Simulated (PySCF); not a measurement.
Dipole moment and polarisability of `C#C[C@@H]1CCSC1`

C₆H₈S.
SMILES with atom numbers: `[CH:1]#[C:2][C@@H:3]1[CH2:4][CH2:5][S:6][CH2:7]1` (hydrogens: H8 on C1; H9 on C3; H10, H11 on C4; H12, H13 on C5; H14, H15 on C7)

Geometry (PBE0-D3(BJ)/def2-SVP, Å), atoms numbered from 1 in this order:
```xyz
15
C6H8S angstrom
C      2.839    0.247   -1.186
C      1.790    0.201   -0.583
C      0.515    0.156    0.122
C     -0.391   -1.007   -0.301
C     -1.717   -0.801    0.414
S     -2.013    1.009    0.458
C     -0.321    1.425   -0.087
H      3.774    0.285   -1.714
H      0.718    0.056    1.204
H      0.059   -1.981   -0.058
H     -0.531   -0.967   -1.394
H     -1.682   -1.184    1.445
H     -2.551   -1.293   -0.106
H      0.059    2.271    0.502
H     -0.320    1.712   -1.150
```

Level: B3LYP/def2-SVPD (PySCF), static field, nuclei fixed, core orbitals frozen in the response. The polarisability tensor in these axes (au):

```
x   110.01   0.03 -15.84
y     0.03  82.31   0.15
z   -15.84   0.15  75.17
```

Q: What are the eigenvalues, a third of the trace, and Δα (Δα² = ½Σ(αi − αj)² over the three pairs)?

A: Principal values 69.05, 82.32 and 116.13 au; mean 89.17 au = 13.21 Å³ = 14.70 × 10⁻⁴⁰ C²·m²/J; Δα = 42.05 au (47 % of the mean).

Q: What is the dipole moment, and where does it point?

A: (0.95, -1.19, -0.21) D, 1.53 D in size, pointing from the negative to the positive side. Measured along this direction, the outermost atoms are S6 at the negative end and H8 at the positive end.

Q: In TDDFT the mean static polarisability is Σ f/ω² over all singlet excitations (ω in hartree). How much of it do the 10 lowest give? Their energies (eV) and oscillator strengths: 5.02, 0.0003; 5.49, 0.0084; 6.01, 0.0157; 6.12, 0.0217; 6.20, 0.0039; 6.32, 0.0083; 6.46, 0.0004; 6.60, 0.0135; 6.63, 0.0014; 6.66, 0.0030.

A: They add up to 1.51 au, 1.7 % of the 89.17 au; the largest single term is 0.43 au, from the state at 6.12 eV. Terms in order: 0.01, 0.21, 0.32, 0.43, 0.07, 0.15, 0.01, 0.23, 0.02, 0.05 au. Higher excitations give the rest. The strengths listed sum to 0.077.

Q: What are the principal values of the traceless quadrupole moment, Θ = ½Σq(3rr − r²1), about the centre of nuclear charge?

A: -5.66, -0.82, 6.49 D·Å. The values depend on the origin, since the dipole doesn't vanish. The electronic extent ⟨r²⟩ about the same centre is 1003 bohr², a root-mean-square distance of 2.16 Å for the 60 electrons.

Q: Refractivity n − 1 of an ideal gas of it at 273.15 K and 1 atm, from the electronic α?

A: N = p/kT = 2.6868 × 10¹⁹ cm⁻³, so n − 1 = 2π × N × 13.21 × 10⁻²⁴ cm³ = 2231 × 10⁻⁶ at long wavelengths.

Isolated species at its PBE0-D3(BJ)/def2-SVP geometry (one conformer only).

These values come from a run that also computed excited states and ΔSCF ions. The run took 68 s wall on Arm Neoverse V1, one thread, on a shared host.
